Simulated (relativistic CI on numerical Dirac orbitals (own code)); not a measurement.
## What each ingredient does to the levels of Ts109+

Base calculation: Dirac-Coulomb-Breit CI, orbitals from a KLI potential per configuration, a model potential for QED, unscaled Slater integrals.

Configuration list (outside the closed core 1s2): 2s2 2p4, 2s 2p5, 2p6, 2s2 2p3 3s, 2s2 2p3 3p, 2s2 2p3 3d, 2p5 3s, 2s 2p4 3s, 2s2 2p3 4s, 2p5 3p, 2s2 2p2 3s2, 2s2 2p3 4p, 2p5 3d, 2s 2p4 3p, 2s2 2p3 4d, 2s2 2p3 4f, 2s2 2p2 3s 3p, 2s 2p4 3d, 2s2 2p3 5s, 2s2 2p2 3s 3d, 2s2 2p3 5p, 2s2 2p2 3p2, 2s2 2p3 5d, 2s2 2p3 5f, 2s2 2p3 5g, 2s2 2p2 3p 3d, 2s2 2p2 3d2, 2s 2p3 3s2, 2s 2p4 4s, 2s 2p3 3s 3p, 2s 2p4 4p, 2s 2p4 4d, 2s 2p4 4f, 2s 2p3 3s 3d, 2s 2p3 3p2, 2s 2p3 3p 3d. Levels of other configurations are missing.

The lowest level and the first level of each name with at least 55 % of one term (blank where a level has no safe partner in the second run):

```tsv
Level	Base (eV)	Shift (eV)
2s2 2p4 3P_2	0.0	0.0
2s2 2p4 1S_0	128.4	0.0
2s2 2p4 3P_1	14355.9	0.0
2s2 2p4 1D_2	14361.8	0.0
2s 2p5 3P°_2	15040.8	-0.1
2s 2p5 1P°_1	15220.5	-0.1
2s2 2p3 3p 3P_0	24460.7	+1.2
2s2 2p3 3d 3P°_0	24592.8	+1.2
2s2 2p4 3P_0	28901.4	0.0
2s 2p5 3P°_0	29481.4	-0.1
2s 2p5 3P°_1	29517.3	-0.1
2p6 1S_0	30359.7	-0.2
2s2 2p3 4p 3P_0	33089.5	+1.6
2s2 2p3 4d 3P°_0	33142.7	+1.7
```

At this charge energies of transitions that change n are usually good to better than 1 %, and those within a shell (Δn = 0) to a few per cent.

(1) One thing was changed in a second run, which moved the levels as shown. Which?
A. configuration mixing switched off
B. P86 correlation estimate
C. QED terms removed
D. Breit term removed

## Answers

(1) B. P86 correlation estimate. A correlation estimate moves all levels of a configuration together before mixing; mixed levels move by a weighted share.

LS names give the leading component of a level, which can be under half, so a name can repeat, a term be missing and a line seem to break the LS rules.

Two timed runs behind this needed 5.3 s of wall time each, on one thread (processor not recorded).
